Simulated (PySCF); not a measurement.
Isomers of C7H12OSi, mass 140.066 u with the commonest isotopes. The calculation used PBE0/pcSseg-1 in PySCF (dipole) on a GFN2-xTB geometry, gas phase. One conformer each, none proved a minimum here; rigid rotors.

Task: Order these by rotational constant A, largest first.
A. `[CH3:1][C@@H:2]1[CH2:3][Si@@H:4]([CH2:5][C:6]2=[CH:7][CH2:8]2)[O:9]1` with C3–Si4–C5–C6 40°, Si4–C5–C6–C7 -82°
B. `[CH2:1]=[C:2]1[CH2:3][C@@H:4]1[C@@H:5]1[CH2:6][CH2:7][O:8][SiH2:9]1` with C3–C4–C5–C6 -158°, C1–C2–C3–C4 -177°, C2–C3–C4–C5 109°, C4–C5–C6–C7 -159°, C5–C6–C7–O8 38°
C. `[CH:1]#[C:2][C@:3]([CH3:4])([SiH2:5][CH3:6])[C:7]([CH3:8])=[O:9]` with C2–C3–Si5–C6 179°, C2–C3–C7–C8 24°

Result: B (2985 MHz), A (2638 MHz), C (1622 MHz).

Task: Order these by radius of gyration √(Σ m r²/M), largest first.
A. `[CH:1]#[C:2][C@:3]([CH3:4])([SiH2:5][CH3:6])[C:7]([CH3:8])=[O:9]` with C2–C3–Si5–C6 179°, C2–C3–C7–C8 24°
B. `[CH3:1][C@@H:2]1[CH2:3][Si@@H:4]([CH2:5][C:6]2=[CH:7][CH2:8]2)[O:9]1` with C3–Si4–C5–C6 40°, Si4–C5–C6–C7 -82°
C. `[CH2:1]=[C:2]1[CH2:3][C@@H:4]1[C@@H:5]1[CH2:6][CH2:7][O:8][SiH2:9]1` with C3–C4–C5–C6 -158°, C1–C2–C3–C4 -177°, C2–C3–C4–C5 109°, C4–C5–C6–C7 -159°, C5–C6–C7–O8 38°

Result: C (2.320 Å), B (2.252 Å), A (2.109 Å).

Task: Order these by out-of-plane moment Σ m c² = (Ia + Ib − Ic)/2, largest first.
A. `[CH3:1][C@@H:2]1[CH2:3][Si@@H:4]([CH2:5][C:6]2=[CH:7][CH2:8]2)[O:9]1` with C3–Si4–C5–C6 40°, Si4–C5–C6–C7 -82°
B. `[CH2:1]=[C:2]1[CH2:3][C@@H:4]1[C@@H:5]1[CH2:6][CH2:7][O:8][SiH2:9]1` with C3–C4–C5–C6 -158°, C1–C2–C3–C4 -177°, C2–C3–C4–C5 109°, C4–C5–C6–C7 -159°, C5–C6–C7–O8 38°
C. `[CH:1]#[C:2][C@:3]([CH3:4])([SiH2:5][CH3:6])[C:7]([CH3:8])=[O:9]` with C2–C3–Si5–C6 179°, C2–C3–C7–C8 24°

Result: C (104.64 u·Å²), A (65.57 u·Å²), B (18.09 u·Å²).

```json
{"SMILES": "C=C1C[C@@H]1[C@@H]1CCO[SiH2]1", "point group": "C1", "Ia (u·Å²)": "169.28", "Ib (u·Å²)": "602.97", "Ic (u·Å²)": "736.08", "κ": "-0.87", "μa (D)": "1.18", "μb (D)": "0.44", "μc (D)": "0.16"}
{"SMILES": "C#C[C@](C)([SiH2]C)C(C)=O", "point group": "C1", "Ia (u·Å²)": "311.51", "Ib (u·Å²)": "415.87", "Ic (u·Å²)": "518.10", "κ": "-0.26", "μa (D)": "0.59", "μb (D)": "1.50", "μc (D)": "0.84"}
{"SMILES": "C[C@@H]1C[Si@@H](CC2=CC2)O1", "point group": "C1", "Ia (u·Å²)": "191.56", "Ib (u·Å²)": "584.36", "Ic (u·Å²)": "644.77", "κ": "-0.91", "μa (D)": "0.29", "μb (D)": "0.69", "μc (D)": "1.76"}
```

Run times: 3 timed runs behind this (PBE0/pcSseg-1 NMR shielding; inputs of 21 atoms) needed 84 to 94 s of wall time each, on one thread of Arm Neoverse N1. The hosts were shared with other jobs.
